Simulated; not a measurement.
Geometry optimisation of C$_{3}$H$_{8}$Zn (`C[CH2][Zn][CH3]`).

```yaml
crystal:
  periodic: [false, false, false]
  atoms:
    - {symbol: C, position_ang: [-1.271435, 1.545239, 0.652550]}
    - {symbol: C, position_ang: [-0.648925, 0.229301, 1.142567]}
    - {symbol: Zn, position_ang: [0.507534, -0.670963, -0.159640]}
    - {symbol: C, position_ang: [1.652124, -1.561264, -1.462966]}
    - {symbol: H, position_ang: [-1.902239, 1.401343, -0.250218]}
    - {symbol: H, position_ang: [-1.923222, 2.017032, 1.421368]}
    - {symbol: H, position_ang: [-0.502224, 2.300438, 0.385031]}
    - {symbol: H, position_ang: [-0.054719, 0.406116, 2.067309]}
    - {symbol: H, position_ang: [-1.448266, -0.485518, 1.442079]}
    - {symbol: H, position_ang: [2.363546, -0.848012, -1.929910]}
    - {symbol: H, position_ang: [1.054230, -2.018013, -2.279526]}
    - {symbol: H, position_ang: [2.250595, -2.370799, -0.994743]}
basis:
  gaussian: {orbitals: def2-TZVP}
hamiltonian: {xc: pbe0, dispersion: d4}
relax: {f_tol: 0.005, max_steps: 150}
```

```sh
$ dft run in.yaml --threads 2 --pin off --events-out ev --progress --plain --max-ram 20480MiB --backend cuda --devices 0, --max-vram 18GiB
```

Shortened log:

```
Functional definition: PBE0
mean field -51651.46770039 eV, -1898.1564273673 hartree, gradient 1.7e-5 eV, S^2 0.000000; 0 other end points of the search recorded, 0 dependent functions left out
relax step   1: F+E_penalty+E_count = -51651.61772618 eV  Δ(F+E_penalty+E_count) = +0.000e0 eV  max|allowed force component| = 4.454e-1 eV/Å  Δτ_max = 0.0000 Å  (29 SCF iters, accepted)
mean field -51651.50331659 eV, -1898.1577362384 hartree, gradient 9.5e-6 eV, S^2 0.000000; 0 other end points of the search recorded, 0 dependent functions left out
relax step   2: F+E_penalty+E_count = -51651.65349259 eV  Δ(F+E_penalty+E_count) = -3.577e-2 eV  max|allowed force component| = 1.602e-1 eV/Å  Δτ_max = 0.0187 Å  (33 SCF iters, accepted)
mean field -51651.50652529 eV, -1898.1578541559 hartree, gradient 9.3e-6 eV, S^2 0.000000; 0 other end points of the search recorded, 0 dependent functions left out
relax step   3: F+E_penalty+E_count = -51651.65681130 eV  Δ(F+E_penalty+E_count) = -3.319e-3 eV  max|allowed force component| = 8.977e-3 eV/Å  Δτ_max = 0.0091 Å  (33 SCF iters, accepted)
mean field -51651.50656767 eV, -1898.1578557133 hartree, gradient 9.2e-6 eV, S^2 0.000000; 0 other end points of the search recorded, 0 dependent functions left out
relax step   4: F+E_penalty+E_count = -51651.65683762 eV  Δ(F+E_penalty+E_count) = -2.632e-5 eV  max|allowed force component| = 5.830e-3 eV/Å  Δτ_max = 0.0020 Å  (34 SCF iters, accepted)
mean field -51651.50659423 eV, -1898.1578566895 hartree, gradient 9.2e-6 eV, S^2 0.000000; 0 other end points of the search recorded, 0 dependent functions left out
relax step   5: F+E_penalty+E_count = -51651.65684654 eV  Δ(F+E_penalty+E_count) = -8.915e-6 eV  max|allowed force component| = 2.173e-3 eV/Å  Δτ_max = 0.0029 Å  (34 SCF iters, accepted)
mean field -51651.50659423 eV, -1898.1578566895 hartree, gradient 9.2e-6 eV, S^2 0.000000; 1 other end points of the search recorded, 0 dependent functions left out
Total energy: -51651.65688281 eV, -1898.1633796926 hartree
Atom 0 at    -1.271871     1.543983     0.654727 Å, force    -0.000414     0.000398     0.000482 eV/Å
Atom 1 at    -0.646972     0.232317     1.130293 Å, force    -0.000916     0.000788     0.001051 eV/Å
Atom 2 at     0.505804    -0.667303    -0.168070 Å, force     0.002173    -0.002140    -0.001961 eV/Å
Atom 3 at     1.651300    -1.560782    -1.460934 Å, force    -0.000841     0.000798     0.000794 eV/Å
Atom 4 at    -1.898460     1.401476    -0.230227 Å, force    -0.000216     0.000171    -0.000073 eV/Å
Atom 5 at    -1.906232     1.998900     1.423594 Å, force     0.000137    -0.000043     0.000227 eV/Å
Atom 6 at    -0.513389     2.285807     0.389266 Å, force    -0.000142     0.000197    -0.000210 eV/Å
Atom 7 at    -0.058780     0.407032     2.038745 Å, force    -0.000046    -0.000202    -0.000372 eV/Å
Atom 8 at    -1.434605    -0.470990     1.424896 Å, force     0.000176     0.000092    -0.000091 eV/Å
Atom 9 at     2.354270    -0.858114    -1.916544 Å, force     0.000286    -0.000019    -0.000073 eV/Å
Atom 10 at     1.062113    -2.011507    -2.264170 Å, force     0.000022    -0.000139    -0.000170 eV/Å
Atom 11 at     2.233821    -2.355918    -0.987677 Å, force    -0.000219     0.000098     0.000395 eV/Å
Dipole moment:    -0.002530    -0.011896     0.023024 e Å
```

Run time 10 s (2 threads of an AMD EPYC 7R13 on a shared host and a share of an NVIDIA H100 80 GB); peak host memory 0.86 GiB.
